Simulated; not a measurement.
Reactions of CH8O4Si2 (`CO[SiH2]O[SiH](O)O`).

Calculated with an electronic-structure code (gas phase, PBE0-D4/def2-TZVP geometries, no zero-point term in ΔE). CCSD(T)/CBS adds triple-zeta CCSD(T) − MP2 to the extrapolated MP2 energy (def2 sets, frozen cores). This one scheme is used for every species. Functionals use def2-TZVPP. Elements past krypton have def2 core potentials. For Ta outer-core shells are correlated without core-valence functions, which leaves a few kJ/mol of doubt a bond. Each species was taken in one conformer, which may not be the lowest.

```
                                                                                         reaction  ωB97M-V (eV)  CCSD/CBS(def2) (eV)  ωB97X-V (eV)  CCSD(T)/CBS(def2) (eV)
                                          `CO[SiH2]O[SiH](O)O` + H–F → `CO[SiH2]F` + `O[SiH](O)O`         -0.25                -0.22         -0.26                   -0.20
                              `CO[SiH2]O[SiH](O)O` + `CC(=O)O` → `CO[SiH2]OC(C)=O` + `O[SiH](O)O`          0.34                 0.34          0.34                    0.34
`CO[SiH2]O[SiH](O)O` + `C=C[Si@@H](O)[Si@@H](O)F` → `C=C[SiH](O)[SiH](O)O` + `CO[SiH2]O[SiH](O)F`         -0.04                -0.02         -0.03                   -0.04
 `CO[SiH2]O[SiH](O)O` + `[O]=[Ta]([OH])([F])[F]` → `C[O][Ta](=[O])([F])[F]` + `O[SiH2]O[SiH](O)O`         -0.08                -0.10         -0.09                   -0.11
                                            `CO[SiH2]O[SiH](O)O` + H₂ → `CO[SiH3]` + `O[SiH](O)O`          1.18                 1.17          1.16                    1.21
                          `CO[SiH2]O[SiH](O)O` + `CO[SiH2]S` → `CO[SiH2]S[SiH2]OC` + `O[SiH](O)O`          0.60                 0.65          0.60                    0.61
                                          `CO[SiH2]O[SiH](O)O` + NH₃ → `CO[SiH2]N` + `O[SiH](O)O`          0.67                 0.70          0.68                    0.71
              `CO[SiH2]O[SiH](O)O` + `[SiH3]BN[SiH3]` → `CN([SiH3])B[SiH3]` + `O[SiH2]O[SiH](O)O`         -0.20                -0.21         -0.18                   -0.24
```

Largest T1 diagnostic: 0.020, for `[O]=[Ta]([OH])([F])[F]`.

Wall-clock times of runs on species here (2 to 17 atoms): PBE0-D4/def2-TZVPP single point (20 runs), 0.05 to 16 s each on 2 to 4 threads, plus one NVIDIA H100 GPU for 7 of the runs; PBE0-D4/def2-TZVP vibrational analysis (10 runs), 0.15 s to 2.6 min each on 2 to 4 threads, plus one NVIDIA H100 GPU for one of the runs. They ran on various AMD EPYC and Arm Neoverse processors (where recorded). Some hosts and some GPUs were shared with other jobs. The program was a development build.
